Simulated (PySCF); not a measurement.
# Finite-field polarisability of Cs⁺ (caesium, charge +1)

[Xe], closed-shell 1S. All numbers are calculated (PySCF 2.14, scalar relativity by spin-free X2C-1e, in ANO-RCC-VTZP (8s7p4d2f1g, 72 functions)). Frozen: [Kr] 4d10. Energy changes in a uniform field (μhartree):

| axis | F (au) | HF | MP2 | CCSD | CCSD(T) |
| --- | --- | --- | --- | --- | --- |
| x | 0.0039 | -99.644 | -100.154 | -99.975 | -100.048 |
| x | 0.0078 | -398.697 | -400.746 | -400.028 | -400.322 |

Derive α along x at CCSD(T) from the two fields.

With ΔE = −αF²/2 − γF⁴/24, α = −(16 ΔE(F) − ΔE(2F))/(6F²) = 13.15 bohr³.

And the mean polarisability at each level?

HF 13.10, MP2 13.17, CCSD 13.14, CCSD(T) 13.15 bohr³.

The basis has no added diffuse functions, which lowers α.
